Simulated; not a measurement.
Values are calculated unless marked as measured or tabulated.
Kinetic energies: the exact non-interacting value of the Kohn-Sham orbitals and orbital-free approximations, as 100 (|E| - |E exact|)/|E exact|, negative where the magnitude is too small. Species: Rb+ [Kr]; Pu29+ [Kr] 4d10 4f14 5s2 5p3; Xe [Xe]. Code: a radial shooting solver on a logarithmic mesh with Libxc functionals. Model: non-relativistic Kohn-Sham, exchange-only PBE, spin-polarised, spherical densities, point nucleus. Every spin shell is full or empty, so the densities are truly spherical. Functionals are evaluated on that one density, not self-consistently.

| functional | Rb+ | Pu29+ | Xe |
|---|---|---|---|
| exact (hartree) | 2937.78 | 26653.3 | 7231.32 |
| Thomas-Fermi | -5.81 | -4.43 | -5.19 |
| von Weizsacker | -54.07 | -65.90 | -59.48 |
| TF + vW | +40.11 | +29.67 | +35.33 |
| TF + vW/9 | -0.71 | -0.64 | -0.69 |
| TF + vW/5 | +3.37 | +2.39 | +2.92 |
| LC94 | +0.05 | +0.05 | +0.05 |
| APBEK | +0.12 | +0.07 | +0.10 |
| revAPBEK | +0.34 | +0.20 | +0.27 |
| Perdew 92 | -0.70 | -0.63 | -0.68 |
| Thakkar | -0.48 | -0.79 | -0.61 |
| Pearson | -1.04 | -0.79 | -0.91 |
| LKT | +21.56 | +15.32 | +18.61 |
| PG1 | +17.02 | +11.95 | +14.60 |
| DePristo-Kress | -0.07 | -0.18 | -0.12 |
| Ernzerhof | -0.38 | -0.43 | -0.42 |

Timing: 3 timed runs behind this took 0.19 to 0.26 s of wall time each, on one thread (processor not recorded).
